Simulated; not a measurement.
CH₆N₂OSn. Charge 0, multiplicity 1. Sn takes the def2 core potential. The bonds changed during the relaxation, so this is another structure than the one it started from.

```xyz
11

N    -0.5098   -0.9708    1.2660
C    -1.2674   -0.3591    0.3498
N    -1.0433    0.8094   -0.1597
Sn    0.4903    0.3462   -2.0043
O     1.7009   -0.1538   -0.4049
H    -0.7162   -1.9282    1.4946
H     0.4748   -0.7074    1.2418
H    -2.1351   -0.9160   -0.0065
H    -0.2712    1.2588    0.3338
H     0.9447    2.0743   -1.8850
H     2.3323    0.5466   -0.2255
```

List the harmonic frequencies (cm⁻¹, unscaled) at PBE0-D4/def2-TZVP. (Best estimate.)

Computed: 75, 105, 165, 188, 260, 384, 484, 492, 558, 569, 589, 657, 818, 895, 1092, 1108, 1209, 1370, 1439, 1624, 1643, 1698, 3138, 3448, 3476, 3681, 3889.

Is this a minimum?

Yes, all 27 modes are real.

Give the ideal-gas thermochemistry at 298.15 K and 1 bar (rigid rotor, harmonic oscillator; point group C1, symmetry number 1).

Zero-point energy 209.7 kJ/mol; H(298) − E = 232.3 kJ/mol; entropy 367.5 J/(mol·K), of which translation 173.7, rotation 116.0, vibration 77.8; G(298) − E = 122.8 kJ/mol. Modes under 100 cm⁻¹ are hindered rotations or soft bends, so the harmonic entropy is rough.

Rotational constants (cm⁻¹)?

0.1756, 0.05384, 0.04547.

Wall-clock times of runs on this molecule (11 atoms): PBE0-D4/def2-TZVP relaxation, 66 s; PBE0-D4/def2-TZVP vibrational analysis, 4.4 min. They ran on 4 threads of Intel Xeon Platinum 8375C. The hosts were shared with other jobs. The program was a development build.
